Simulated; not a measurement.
Results at the PBE0-D4/def2-TZVP geometry: size of the dipole moment (B3LYP/def2-TZVPP) 4.33 D; LUMO energy (ωB97M-V/def2-TZVPP) 1.59 eV; size of the dipole moment (ωB97M-V/def2-TZVPP) 4.32 D.

(1) Which molecule gave them?
A. `[GeH3][N]1C=C1`
B. `[CH3][GeH2][C]#N`
C. `C[O][GeH]([Cl])[O]C`
D. `[OH][Ge]([OH])([Cl])[Cl]`

Answers

(1) B. The others give `[GeH3][N]1C=C1`: 1.69, 1.64, 1.68; `[OH][Ge]([OH])([Cl])[Cl]`: 1.94, 0.88, 1.95; `C[O][GeH]([Cl])[O]C`: 1.12, 2.08, 1.11.

B3LYP here is the variant with VWN-RPA as its local correlation; programs differ in this.

Wall times of runs on species here: PBE0-D4/def2-TZVP vibrational analysis (3 runs), 2.3 to 4.5 min each. They ran on 2 to 4 threads of Arm Neoverse V1 or Arm Neoverse V2 (where recorded). Some shared hosts; development build.
